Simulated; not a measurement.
Values are calculated unless marked as measured or tabulated.
Species: I11+. Configuration: [Ar] 3d9 4s2 4p6 4d7 (not the ground configuration).

Level of theory: scalar-relativistic Kohn-Sham, BLYP, spin-polarised, spherical densities, finite nucleus; open shells are filled with parallel spins first (spin-orbit coupling, left out, can overturn this in heavy ions); Fermi nuclear charge, rms radius 4.75 fm (a radial shooting solver on a logarithmic mesh with Libxc functionals).

Energy parts (hartree):
part                        energy
total                  -7056.22258
kinetic                 7409.85347
electron-nucleus      -16722.49114
Hartree                 2429.34333
exchange-correlation    -172.92824

Orbitals (lengths in bohr, moments of r in powers of bohr; <r^-3> diverges for s and p1/2):
orbital  occ.  eigenvalue (hartree)      <r^4>  <r^-3>
1s up       1             -1221.662  2.642e-06       -
1s down     1             -1221.661  2.642e-06       -
2s up       1             -196.7819  0.0004490       -
2s down     1             -196.6452  0.0004486       -
2p up       3             -177.6131  0.0003245    5775
2p down     3             -177.5079  0.0003240    5780
3s up       1             -46.51700    0.01865       -
3s down     1             -46.39026    0.01866       -
3p up       3             -40.31640    0.01939    1130
3p down     3             -40.18536    0.01941    1127
3d up       5             -31.14788    0.01639   156.7
3d down     4             -30.98435    0.01645   156.4
4s up       1             -14.11474     0.4570       -
4s down     1             -13.95283     0.4601       -
4p up       3             -12.06416     0.5769   248.6
4p down     3             -11.90455     0.5833   247.7
4d up       5              -9.02193     0.8610   29.36
4d down     2              -8.86763     0.8818   29.20

The highest occupied level is 4d down at -241.30 eV. The electron density at the nucleus is 2.572e+05 e/bohr^3 (large components only).

Cost: the calculation behind this took 0.27 s of wall time on one thread (processor not recorded).
